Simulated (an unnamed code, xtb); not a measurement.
## Relative energy of two isomers of C3H6F2Si

Structure a is `C=CC[SiH](F)F`, a singlet and structure b is `F[Si]1(F)CCC1`, a singlet. Both are isolated molecules in the gas phase, relaxed with PBE-D3(BJ)/def2-SVP, each in the lowest conformer that the search found.

Question: Estimate which is lower in electronic energy at CCSD(T)/def2-SVP + ΔMP2/def2-TZVPP, and by roughly how much.

Answer: The CCSD(T)/def2-SVP + ΔMP2/def2-TZVPP calculation puts structure b lower, by 0.261 eV.

How the difference moves with the method:

```
                             level             geometry  E(b) − E(a) (eV)  departure from the last row (eV)  job, with rough time for the two
                          GFN2-xTB             GFN2-xTB              +0.100                            +0.361                      optimisation
                         HF/STO-3G             GFN2-xTB              −1.284                            −1.023               single point, 1.1 s
                r2SCAN-D4/def2-SVP             GFN2-xTB              −0.355                            −0.095               single point, 5.2 s
               PBE-D3(BJ)/def2-SVP  PBE-D3(BJ)/def2-SVP              −0.450                            −0.189                optimisation, 66 s
                       HF/def2-SVP  PBE-D3(BJ)/def2-SVP              −0.089                            +0.172           part of the CCSD(T) run
                      MP2/def2-SVP  PBE-D3(BJ)/def2-SVP              −0.329                            −0.068           part of the CCSD(T) run
                  CCSD(T)/def2-SVP  PBE-D3(BJ)/def2-SVP              −0.214                            +0.047                      single point
CCSD(T)/def2-SVP + ΔMP2/def2-TZVPP  PBE-D3(BJ)/def2-SVP              −0.261                                                  single point, 50 s
```

As drawn, b has 1 C–Si, 1 C–C, 1 C–H in place of 1 C=C, 1 Si–H. Structure a has no ring, b a 4-membered ring.

GFN2-xTB puts the two in the other order. The largest departure from CCSD(T)/def2-SVP + ΔMP2/def2-TZVPP is that of HF/STO-3G, 1.023 eV. The last row adds to CCSD(T) the change of the MP2 difference between the two basis sets, here −0.047 eV.

With thermal terms from frequencies at re-optimised GFN2-xTB minima (ideal gas, soft modes damped towards free rotors, one conformer each, 298.15 K, 1 atm): on the last row, ΔE + ΔZPE = −0.133, ΔH = −0.157, ΔG = −0.083 eV.

The correlated steps freeze 10 core orbitals. Programs: unnamed code, xtb 6.7.1; the last row on 2 threads of Intel(R) Xeon(R) Processor on a shared host.
